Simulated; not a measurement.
**A basis-limit estimate, worked out**

An elementary step of CH6Cl2Si, singlet (CH₅ClSi ([CH3][SiH2][Cl]) + HCl → SiH₂Cl₂ ([Cl][SiH2][Cl]) + CH₄; bonds formed: Si1–Cl7, C2–H6; bonds broken: Si1–C2, H6–Cl7). “Start” is the structure reached by relaxing down from the saddle towards the reactants; PBE0-D4/def2-TZVP structures. The saddle:

```csv
atom,x (Å),y (Å),z (Å)
Si1,-0.9295,-0.3518,-0.2159
C2,1.1404,0.0222,-0.0472
H3,-0.5463,-1.2717,-1.3225
H4,-1.5245,-1.2089,0.8196
Cl5,-2.0389,0.9945,-1.2696
H6,0.3025,0.5834,0.7274
Cl7,-0.8913,1.2885,1.7299
H8,1.8253,0.6195,0.5703
H9,1.2570,0.3505,-1.0788
H10,1.4052,-1.0262,0.0868
```

Basis: def2-TZVPP and def2-QZVPP; cores frozen in the correlated methods.

Energies in eV:

| quantity | saddle | start |
| --- | --- | --- |
| Hartree–Fock, triple zeta (X = 3) | -33995.50412 | -33998.26482 |
| Hartree–Fock, quadruple zeta (X = 4) | -33996.51329 | -33999.26773 |
| MP2 correlation, X = 3 | -19.89952 | -19.19743 |
| MP2 correlation, X = 4 | -21.61583 | -20.86604 |
| CCSD(T) correlation, X = 3 | -22.38326 | -21.79136 |

Task: Work out the barrier at the basis limit: extrapolate Hartree–Fock as E(X) = E∞ + A exp(−7.88 √X) and the MP2 correlation as E(X) = E∞ + B X^−2.97 (the exponents that Neese and Valeev fitted for def2-TZVPP and QZVPP), then add CCSD(T) − MP2 in triple zeta.

Result: Each step is linear, so take the differences first (saddle − start): Hartree–Fock 2.76070 (X = 3) and 2.75444 (X = 4); MP2 correlation -0.70209 and -0.74979; CCSD(T) correlation -0.59190.
Two points give E∞ = E(4) + w [E(4) − E(3)], with w = 1/(exp(7.88 (2 − √3)) − 1) = 0.1377 for Hartree–Fock and w = 1/((4/3)^2.97 − 1) = 0.7407 for the correlation.
Hartree–Fock: 2.75444 + 0.1377 × (-0.00626) = 2.7536 eV.
MP2 correlation: -0.74979 + 0.7407 × (-0.04770) = -0.7851 eV.
CCSD(T) − MP2: -0.59190 − (-0.70209) = 0.1102 eV.
Sum: 2.7536 + (-0.7851) + 0.1102 = 2.0787 eV, or 47.94 kcal/mol. Plain CCSD(T) in triple zeta gives 2.1688 eV, so the larger basis shifts the result by -0.0901 eV.

T1 diagnostic: at most 0.011.

Labels in which every atom is bracketed show which atoms are joined, not bond orders.

For scale, one of the runs: CCSD(T)/def2-TZVPP, 241 basis functions, launched by `dft run in.yaml --threads 4 --pin off --events-out ev --progress --plain --max-ram 9574MiB`. Time: 81 s of wall clock on 4 CPU threads of an Arm Neoverse V2; the host was shared. Peak host memory: 4.2 GiB.
